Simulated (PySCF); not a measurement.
Compound: C5H8F2OSi.
Atom-mapped SMILES: `[O:1]=[C:2]([F:3])[C@:4]1([F:5])[CH2:6][C@H:7]([SiH3:8])[CH2:9]1` (hydrogens: H10, H11 on C6; H12 on C7; H13, H14, H15 on Si8; H16, H17 on C9)

Cartesian coordinates in Å at the GFN2-xTB level; atoms count from 1:
```xyz
17
C5H8F2OSi angstrom
O     -3.2689    1.0593   -0.0680
C     -2.1092    0.8659   -0.0673
F     -1.2477    1.9188   -0.2376
C     -1.3304   -0.4023    0.0949
F     -2.2356   -1.4260    0.2679
C     -0.2170   -0.3887    1.1603
C      0.8385   -0.6620    0.0702
Si     2.1771    0.6763   -0.1574
C     -0.2785   -0.6987   -0.9918
H     -0.3521   -1.1885    1.8853
H     -0.1198    0.5588    1.6864
H      1.3013   -1.6413    0.1977
H      3.0379    0.6335    1.0250
H      1.5339    1.9792   -0.2886
H      2.9291    0.3366   -1.3653
H     -0.4476   -1.6696   -1.4532
H     -0.2180    0.0605   -1.7687
```

Theory: TDDFT PBE0/def2-SVPD, vertical, gas phase, core orbitals frozen in the response in PySCF.

Ground-to-excited transition dipoles (e·a0, same axes as the geometry; the sign carries no meaning), for the states with f of 0.002 or more among the lowest 6:

```
state  E (hartree)      μx      μy      μz
   S3       0.2679  -0.493   0.282  -0.028
   S5       0.2860  -0.223  -0.196   0.033
   S6       0.2899  -0.487   0.051   0.008
```

Problem. Work out the oscillator strengths.

Solution. f = (2/3) ΔE |μ|² with ΔE in hartree (27.2114 eV).

```
state  |μ|² (au)  |μ| (D)      f
   S3      0.323     1.45  0.058
   S5      0.089     0.76  0.017
   S6      0.240     1.24  0.046
```

Problem. Which bond between heavy atoms lies closest to the direction of the S3 transition dipole?

Solution. O1–C2, at 20° from it; next C2–C4 at 29°.

Problem. What angle do the transition dipoles of S3 and S6 make?

Solution. |cos θ| = |μa·μb| / (|μa| |μb|) = 0.91, so θ ≈ 24° (taken between 0 and 90°, since the signs are arbitrary).

Problem. How is the summed strength of these states shared among x, y and z?

Solution. (2/3) Σ ΔE μα² gives 0.099 for x, 0.022 for y and 0.000 for z, 0.121 in all.

Problem. What peak molar absorption coefficient would the strongest computed level give as a lone Gaussian band 0.5 eV wide at half height?

Solution. ε(max) = 2.175×10⁸ f / FWHM, with the width in cm⁻¹. S3: 2.175×10⁸ × 0.0577 / 4033 ≈ 3100 L mol⁻¹ cm⁻¹.

One conformer stands for the species.

Timing: the TDDFT PBE0/def2-SVPD run behind this (17 atoms in its input) needed 2.5 min of wall time on one thread (processor not recorded).
